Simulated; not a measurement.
C2H4ClFSSi (`CC(=S)[SiH](F)Cl`), relaxed with RKS PBE0-D4/def2-TZVP from a PBE-D4/def2-SVP geometry. The force threshold is 0.005 eV/Å; the program also tests the step.

Total charge 0; spin multiplicity 1.

Start:

```xyz
10

C    -0.786    1.233    0.233
C    -0.685   -0.209   -0.150
S    -1.962   -1.204   -0.432
Si    1.013   -1.029   -0.277
F     2.027   -0.052   -1.115
Cl    1.765   -1.195    1.651
H    -1.836    1.580    0.271
H    -0.197    1.858   -0.475
H    -0.306    1.381    1.228
H     0.967   -2.364   -0.934
```

```csv
step,energy (eV),largest force (eV/Å),largest move (Å)
1,-36081.3368,1.022,0.000
2,-36081.4025,0.579,0.031
3,-36081.4187,0.081,0.028
4,-36081.4192,0.032,0.011
5,-36081.4194,0.010,0.005
6,-36081.4194,0.005,0.005
7,-36081.4196,0.015,0.022
8,-36081.4197,0.019,0.021
9,-36081.4198,0.015,0.030
10,-36081.4198,0.012,0.006
11,-36081.4198,0.010,0.010
12,-36081.4198,0.008,0.007
13,-36081.4198,0.006,0.002
14,-36081.4198,0.002,0.001
```

End:

```xyz
10

C    -0.785    1.240    0.212
C    -0.665   -0.202   -0.126
S    -1.914   -1.207   -0.351
Si    1.013   -1.019   -0.264
F     2.020   -0.037   -1.016
Cl    1.733   -1.310    1.625
H    -1.827    1.555    0.272
H    -0.255    1.841   -0.536
H    -0.284    1.438    1.167
H     0.963   -2.299   -0.984
```

It took 4.2 min on 4 threads of a server CPU on a shared host, with 0.75 GiB of host memory at the peak.
